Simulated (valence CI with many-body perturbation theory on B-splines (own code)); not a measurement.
# Energy levels of Cf¹⁵⁺

Level of theory: relativistic CI+MBPT: five valence electrons over a frozen Dirac-Fock core [Xe] 4f14 5d10, a basis of 7 s, 7 p, 7 d, 7 f, 4 g, 2 h functions for each j, with the one-electron correlation potential Σ1 (screened to all orders), the two-electron term Σ2, the three-electron term Σ3, Breit, model QED; selected single and double excitations, second order for the rest, scaled by the run's own slope (own B-spline code, finite nucleus).

No measured spectrum was set against this ion. As an estimate, terms of the open shell hold to a few per cent of their energy, and close levels can change places; configurations with another count of f electrons can be misplaced by thousands of cm⁻¹. Among the levels kept, up to 1500 cm⁻¹ of a level comes from second order outside the variational space, and about a tenth of that is noise between levels of different J, which matters for small intervals. The lowest computed level is not the ground level that NIST lists (°, for many ions itself from theory).

Levels 91 to 135 of 216, with energies above the lowest level, (5f5/2 6s^2 6p1/2^2) J=5/2. "Leading %" is the weight of the configuration and term that name the level; weights of strongly mixed levels are sums over their largest components and can fall short. In the jj column 3d3/2^4 stands for four electrons in 3d with j = 3/2. Lifetimes count E1, E2, E3, M1 and M2 decay at the calculated energies, and are blank where another channel may lead or the interval is too uncertain; long ones can be off by a factor of two.

```
No.  Configuration  Term     J  E (cm⁻¹)  Leading %  Lifetime      g                     Leading jj
 91     5f2 6s2 6p   4D°   1/2    240660         71   12.8 μs  0.118      5f5/2^2 6s^2 6p3/2 (59 %)
 92     5f2 6s2 6p   4G°   9/2    240780         36   11.0 μs  1.040  5f5/2 5f7/2 6s^2 6p3/2 (94 %)
 93     5f2 6s 6p2    4H   7/2    241810         39    279 ps  0.656      5f5/2^2 6s 6p1/2^2 (88 %)
 94     5f2 6s2 6p   4I°  13/2    242780         64   11.0 μs  1.132  5f5/2 5f7/2 6s^2 6p3/2 (89 %)
 95     5f2 6s2 6p   4G°   7/2    242810         40   10.8 μs  1.045      5f5/2^2 6s^2 6p3/2 (58 %)
 96     5f2 6s2 6p   2I°  11/2    244550         26   12.1 μs  1.060  5f5/2 5f7/2 6s^2 6p3/2 (69 %)
 97     5f2 6s 6p2    4F   3/2    246540         28    344 ps  0.435      5f5/2^2 6s 6p1/2^2 (70 %)
 98      5f3 6s 6p    6K   9/2    247030         36    713 ps  0.771        5f5/2^3 6s 6p1/2 (57 %)
 99     5f2 6s2 6p   4F°   7/2    247760         36   10.6 μs  1.092  5f5/2 5f7/2 6s^2 6p3/2 (92 %)
100      5f3 6s 6p    6K   9/2    249590         21    378 ps  0.871      5f5/2^2 6s 6p1/2^2 (53 %)
101     5f2 6s2 6p   4G°  11/2    249800         41   10.9 μs  1.121  5f5/2 5f7/2 6s^2 6p3/2 (70 %)
102     5f2 6s2 6p   4G°   9/2    251470         46   10.7 μs  1.159  5f5/2 5f7/2 6s^2 6p3/2 (94 %)
103     5f2 6s2 6p   2G°   7/2    252330         34   10.5 μs  1.087  5f5/2 5f7/2 6s^2 6p3/2 (84 %)
104     5f2 6s 6p2    6G   5/2    252870         16    290 ps  1.085      5f5/2^2 6s 6p1/2^2 (68 %)
105     5f2 6s2 6p   4D°   3/2    252970         40   13.2 μs  1.053  5f5/2 5f7/2 6s^2 6p3/2 (62 %)
106     5f2 6s2 6p   4I°  15/2    255260         91   11.2 μs  1.189      5f7/2^2 6s^2 6p3/2 (61 %)
107     5f2 6s2 6p   2F°   5/2    255720         51   10.5 μs  1.002  5f5/2 5f7/2 6s^2 6p3/2 (80 %)
108     5f2 6s2 6p   2G°   9/2    255790         60   10.5 μs  1.106  5f5/2 5f7/2 6s^2 6p3/2 (82 %)
109     5f2 6s2 6p   2S°   1/2    258920         40   11.1 μs  1.732  5f5/2 5f7/2 6s^2 6p3/2 (87 %)
110     5f2 6s2 6p   2D°   5/2    259320         33   11.0 μs  1.082  5f5/2 5f7/2 6s^2 6p3/2 (68 %)
111     5f2 6s2 6p   4G°  11/2    259600         52   10.8 μs  1.176  5f5/2 5f7/2 6s^2 6p3/2 (59 %)
112      5f3 6s 6p    6K  11/2    260790         44    798 ps  0.943  5f5/2^2 5f7/2 6s 6p1/2 (49 %)
113     5f2 6s2 6p   4S°   3/2    261210         42   10.9 μs  1.642  5f5/2 5f7/2 6s^2 6p3/2 (64 %)
114     5f2 6s2 6p   2I°  13/2    261500         61   10.4 μs  1.103  5f5/2 5f7/2 6s^2 6p3/2 (75 %)
115     5f2 6s2 6p   2G°   7/2    263010         30   9.63 μs  1.072  5f5/2 5f7/2 6s^2 6p3/2 (73 %)
116     5f2 6s2 6p   2G°   9/2    265010         46   10.9 μs  1.164      5f7/2^2 6s^2 6p3/2 (89 %)
117     5f2 6s 6p2    4H  11/2    265730         20    322 ps  1.098  5f5/2 5f7/2 6s 6p1/2^2 (70 %)
118     5f2 6s 6p2    4F   7/2    267290         20    297 ps  1.149  5f5/2 5f7/2 6s 6p1/2^2 (76 %)
119     5f2 6s2 6p   2I°  13/2    267460         57   11.3 μs  1.072      5f7/2^2 6s^2 6p3/2 (67 %)
120     5f2 6s 6p2    4F   9/2    268150         17    296 ps  1.175  5f5/2 5f7/2 6s 6p1/2^2 (68 %)
121     5f2 6s2 6p   4D°   7/2    269310         39   10.1 μs  1.152  5f5/2 5f7/2 6s^2 6p3/2 (86 %)
122     5f2 6s2 6p   2F°   5/2    269570         41   10.5 μs  1.075      5f7/2^2 6s^2 6p3/2 (73 %)
123     5f2 6s2 6p   2H°  11/2    270300         62   10.8 μs  1.114      5f7/2^2 6s^2 6p3/2 (83 %)
124      5f3 6s 6p    6G   3/2    270480         31    980 ps  0.630        5f5/2^3 6s 6p1/2 (52 %)
125      5f3 6s 6p    4H   7/2    271570         32    411 ps  0.726        5f5/2^3 6s 6p1/2 (56 %)
126     5f2 6s2 6p   2P°   3/2    272190         35   10.0 μs  1.190  5f5/2 5f7/2 6s^2 6p3/2 (38 %)
127     5f2 6s 6p2    6G   5/2    274060          9    302 ps  1.217  5f5/2 5f7/2 6s 6p1/2^2 (66 %)
128      5f3 6s 6p    6I   9/2    274550         21    448 ps  0.918  5f5/2^2 5f7/2 6s 6p1/2 (37 %)
129      5f3 6s 6p    6K  13/2    274610         37    939 ps  1.070  5f5/2^2 5f7/2 6s 6p1/2 (63 %)
130      5f3 6s 6p    6P   3/2    274650         19    705 ps  1.435  5f5/2^2 5f7/2 6s 6p1/2 (56 %)
131     5f2 6s2 6p   4P°   5/2    274720         50   10.0 μs  1.333  5f5/2 5f7/2 6s^2 6p3/2 (80 %)
132     5f2 6s 6p2    4P   1/2    276550         44    292 ps  2.680      5f5/2^2 6s 6p1/2^2 (62 %)
133      5f3 6s 6p    6H   5/2    276660         35   2.54 ns  0.667        5f5/2^3 6s 6p1/2 (60 %)
134     5f2 6s 6p2    4I   9/2    277060         13    287 ps  0.996  5f5/2 5f7/2 6s 6p1/2^2 (49 %)
135      5f3 6s 6p    4H  11/2    277100         17    657 ps  1.042        5f5/2^3 6s 6p1/2 (45 %)
```

Where two levels of one J and parity lie close, their mixing, g and order are uncertain.

Cost: the run behind this took 21 min (wall time) on one thread of Intel Xeon at 2.3 GHz. The host was shared with other jobs.
